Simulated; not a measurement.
A set of 12 reactions (ligand exchange), with CCSD(T)/CBS values in kJ/mol:

```
                                                                reaction      ΔE
`[SiH3]C=C=C[SiH3]` + `[NH2][SbH2]` → `[SiH3][NH][SbH2]` + `C=C=C[SiH3]`   -43.2
      `O[Si@@H](Cl)N[Si@@H](O)Cl` + HBr → `O[SiH](Cl)Br` + `N[SiH](O)Cl`   -19.4
   `[F][GeH2][SiH3]` + `OC1[SiH2]S1` → `[SiH3]OC1[SiH2]S1` + `[F][GeH3]`   -66.3
                `[SH][SnH]([Cl])[Cl]` + H–F → `[F][SnH]([SH])[Cl]` + HCl    34.5
                        `[NH2][GeH2][Cl]` + H₂S → `[SH][GeH2][Cl]` + NH₃   -32.4
              `C[N](C)[Y]([NH2])[F]` + HCl → `[NH2][Y]([F])[Cl]` + `CNC`  -141.6
             `C[NH][AlH][O][SiH3]` + HBr → `[SiH3][O][AlH][Br]` + CH₃NH₂   -72.8
     `[AlH2][O]CS[SiH3]` + `N[SiH2]S` → `N[SiH2][S][AlH2]` + `OCS[SiH3]`    28.9
                             `C[SiH2]B(N)F` + H–F → `C[SiH2]B(F)F` + NH₃   -25.4
                                 `NCB/C=C/F` + CH₃NH₂ → `CNBCN` + `C=CF`  -109.7
                `[Cl][Al]([Cl])[Cl]` + NH₃ → `[NH2][Al]([Cl])[Cl]` + HCl    59.7
            `N[SiH2][SiH2][SeH]` + H₂Se → `[SeH][SeH]` + `N[SiH2][SiH3]`    69.6
```

Computed with an electronic-structure code on PBE0-D4/def2-TZVP structures; ΔE is electronic, products minus reactants. CCSD(T)/CBS adds triple-zeta CCSD(T) − MP2 to the extrapolated MP2 energy (def2 sets, frozen cores). This one scheme is used for every species. DFT in def2-TZVPP. B3LYP here is the variant with VWN-RPA as its local correlation; programs differ in this. def2 core potentials past Kr. For Br, Ge, Sb, Se, Sn, Y outer-core shells are correlated without core-valence functions, which leaves a few kJ/mol of doubt a bond. Scalar relativity is left out up to krypton. One conformer a species, not always the lowest. Close contacts that the SMILES don't draw, and that count in the energies: S···Al 2.50 Å in `[AlH2][O]CS[SiH3]`.

Give the mean, mean absolute and largest difference (level minus CCSD(T)/CBS, kJ/mol) for: r2SCAN-D4, ωB97X-V, ωB97M-V, B2PLYP, PBE0, B3LYP, HF/def2-TZVPP, MP2/def2-TZVPP, CCSD/def2-TZVPP, CCSD(T)/def2-TZVPP, MP2/def2-QZVPP, SCS-MP2/def2-QZVPP, HF/CBS(def2), MP2/CBS(def2). (Estimate.)

The program gave:
| level | mean | mean absolute | largest |
| --- | --- | --- | --- |
| r2SCAN-D4 | 0.0 | 4.1 | -8.3 |
| ωB97X-V | -1.4 | 3.4 | -9.4 |
| ωB97M-V | -1.2 | 2.5 | -5.8 |
| B2PLYP | -2.2 | 3.2 | -9.8 |
| PBE0 | -0.6 | 5.9 | 17.1 |
| B3LYP | -3.5 | 5.7 | -17.7 |
| HF/def2-TZVPP | -8.3 | 10.6 | -37.2 |
| MP2/def2-TZVPP | 1.1 | 2.8 | -9.3 |
| CCSD/def2-TZVPP | -0.4 | 2.7 | 5.8 |
| CCSD(T)/def2-TZVPP | 0.8 | 3.0 | 6.5 |
| MP2/def2-QZVPP | 0.5 | 2.6 | -9.0 |
| SCS-MP2/def2-QZVPP | -1.3 | 2.1 | -11.5 |
| HF/CBS(def2) | -8.8 | 11.0 | -37.1 |
| MP2/CBS(def2) | 0.3 | 3.3 | -7.5 |

The largest T1 diagnostic in the set is 0.014, for `[SiH3]OC1[SiH2]S1` (customary mark 0.02).

CCSD(T)/CBS is a level of theory with its own doubt, and the functionals carry their triple-zeta basis error, so these figures describe this set and don't rank the functionals.

Wall-clock times of runs on species here (2 to 14 atoms): PBE0-D4/def2-TZVPP single point (41 runs), 0.15 to 12 s each on 2 to 4 threads, plus one NVIDIA H100 GPU for 2 of the runs; B97M-V/def2-TZVPP single point (32 runs), 0.45 to 19 s each on 2 to 4 threads; CCSD(T)/def2-QZVPP single point (9 runs), 0.75 to 31 s each on 2 to 4 threads, plus one NVIDIA H100 GPU for 2 of the runs; wB97M-V/def2-TZVPP single point (41 runs), 0.55 to 26 s each on 2 to 4 threads, plus one NVIDIA H100 GPU for 2 of the runs; PBE0-D4/def2-TZVP relaxation (41 runs), 0.6 s to 3.4 min each on 2 to 4 threads, plus one NVIDIA H100 GPU for 3 of the runs; PBE0-D4/def2-TZVP vibrational analysis (31 runs), 1.2 s to 3.8 min each on 2 to 4 threads, plus one NVIDIA H100 GPU for one of the runs. They ran on various AMD EPYC, Arm Neoverse and Intel Xeon processors (where recorded). Some hosts and some GPUs were shared, so the times are rough. The program was a development build.
